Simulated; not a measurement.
Program: an electronic-structure code.

The input (input.yaml):

```yaml
crystal:
  periodic: [false, false, false]
  atoms:
    - { symbol: Al, position_ang: [0.0, 0.0, 0.0] }
    - { symbol: H, position_ang: [0.0, 0.0, 1.91] }
    - { symbol: "N", position_ang: [1.6627, 0.0, -0.96] }
    - { symbol: H, position_ang: [2.1293, -0.9179, -1.2118] }
    - { symbol: H, position_ang: [2.1141, 0.9179, -1.2382] }
    - { symbol: H, position_ang: [-1.351, 0.0, -0.78] }
    - { symbol: Br, position_ang: [0.1215, 2.5689, 0.8545] }
    - { symbol: H, position_ang: [0.0455, 0.9622, 2.0002] }
basis:
  gaussian: { orbitals: def2-SVPD }
hamiltonian:
  xc: pbe
  dispersion: d4
neb:
  order_check: false
  images: 0
  f_tol: 0.05
  max_iterations: 8
  final_atoms:
    - { symbol: Al, position_ang: [0.0, 0.0, 0.0] }
    - { symbol: H, position_ang: [0.0, 0.0, 1.91] }
    - { symbol: "N", position_ang: [1.6627, 0.0, -0.96] }
    - { symbol: H, position_ang: [2.1293, -0.9179, -1.2118] }
    - { symbol: H, position_ang: [2.1141, 0.9179, -1.2382] }
    - { symbol: H, position_ang: [-1.351, 0.0, -0.78] }
    - { symbol: Br, position_ang: [0.1215, 2.5689, 0.8545] }
    - { symbol: H, position_ang: [0.0455, 0.9622, 2.0002] }
  initial_path:
    images:
      - { positions_ang: [[0.0, 0.0, 0.0], [0.0, 0.0, 1.91], [1.6627, 0.0, -0.96], [2.1293, -0.9179, -1.2118], [2.1141, 0.9179, -1.2382], [-1.351, 0.0, -0.78], [0.1215, 2.5689, 0.8545], [0.0455, 0.9622, 2.0002]] }
      - { positions_ang: [[0.0, 0.0, 0.0], [0.0, 0.0, 1.91], [1.6627, 0.0, -0.96], [2.1293, -0.9179, -1.2118], [2.1141, 0.9179, -1.2382], [-1.351, 0.0, -0.78], [0.1215, 2.5689, 0.8545], [0.0455, 0.9622, 2.0002]] }
      - { positions_ang: [[0.0, 0.0, 0.0], [0.0, 0.0, 1.91], [1.6627, 0.0, -0.96], [2.1293, -0.9179, -1.2118], [2.1141, 0.9179, -1.2382], [-1.351, 0.0, -0.78], [0.1215, 2.5689, 0.8545], [0.0455, 0.9622, 2.0002]] }
      - { positions_ang: [[0.0, 0.0, 0.0], [0.0, 0.0, 1.91], [1.6627, 0.0, -0.96], [2.1293, -0.9179, -1.2118], [2.1141, 0.9179, -1.2382], [-1.351, 0.0, -0.78], [0.1215, 2.5689, 0.8545], [0.0455, 0.9622, 2.0002]] }
      - { positions_ang: [[0.0, 0.0, 0.0], [0.0, 0.0, 1.91], [1.6627, 0.0, -0.96], [2.1293, -0.9179, -1.2118], [2.1141, 0.9179, -1.2382], [-1.351, 0.0, -0.78], [0.1215, 2.5689, 0.8545], [0.0455, 0.9622, 2.0002]] }
      - { positions_ang: [[0.0, 0.0, 0.0], [0.0, 0.0, 1.91], [1.6627, 0.0, -0.96], [2.1293, -0.9179, -1.2118], [2.1141, 0.9179, -1.2382], [-1.351, 0.0, -0.78], [0.1215, 2.5689, 0.8545], [0.0455, 0.9622, 2.0002]] }
      - { positions_ang: [[0.0, 0.0, 0.0], [0.0, 0.0, 1.91], [1.6627, 0.0, -0.96], [2.1293, -0.9179, -1.2118], [2.1141, 0.9179, -1.2382], [-1.351, 0.0, -0.78], [0.1215, 2.5689, 0.8545], [0.0455, 0.9622, 2.0002]] }
      - { positions_ang: [[0.0, 0.0, 0.0], [0.0, 0.0, 1.91], [1.6627, 0.0, -0.96], [2.1293, -0.9179, -1.2118], [2.1141, 0.9179, -1.2382], [-1.351, 0.0, -0.78], [0.1215, 2.5689, 0.8545], [0.0455, 0.9622, 2.0002]] }
      - { positions_ang: [[0.0, 0.0, 0.0], [0.0, 0.0, 1.91], [1.6627, 0.0, -0.96], [2.1293, -0.9179, -1.2118], [2.1141, 0.9179, -1.2382], [-1.351, 0.0, -0.78], [0.1215, 2.5689, 0.8545], [0.0455, 0.9622, 2.0002]] }
      - { positions_ang: [[0.0, 0.0, 0.0], [0.0, 0.0, 1.91], [1.6627, 0.0, -0.96], [2.1293, -0.9179, -1.2118], [2.1141, 0.9179, -1.2382], [-1.351, 0.0, -0.78], [0.1215, 2.5689, 0.8545], [0.0455, 0.9622, 2.0002]] }
      - { positions_ang: [[0.0, 0.0, 0.0], [0.0, 0.0, 1.91], [1.6627, 0.0, -0.96], [2.1293, -0.9179, -1.2118], [2.1141, 0.9179, -1.2382], [-1.351, 0.0, -0.78], [0.1215, 2.5689, 0.8545], [0.0455, 0.9622, 2.0002]] }
```

Run as:

```bash
$ dft run input.yaml --threads 4 --pin off --max-ram 5120MiB --backend cpu --events-out ev --progress --plain --runs-dir out
```

Task: What does the program answer?

Result: The program refused the input.

```
Error: 3 input errors — fix all and re-run
  1. invalid value for `neb.images`: must be ≥ 1; got 0
  2. invalid value for `neb.initial_path`: its number of entries is 11 where neb.images is 0 — a listed band holds both endpoints and every movable image in path order, neb.images + 2 = 2 entries, and is never re-spaced: set neb.images to 9, or list 2 entries
  3. invalid value for `neb.final_atoms`: is identical to crystal.atoms — the two endpoints must differ for a path to exist
```

Cost: the PBE-D4/def2-SVPD path search behind this (8 atoms in its input) lasted 0.02 s of wall time on 4 threads of Intel Xeon Platinum 8488C (Sapphire Rapids). The host was shared, and the program was a development build.
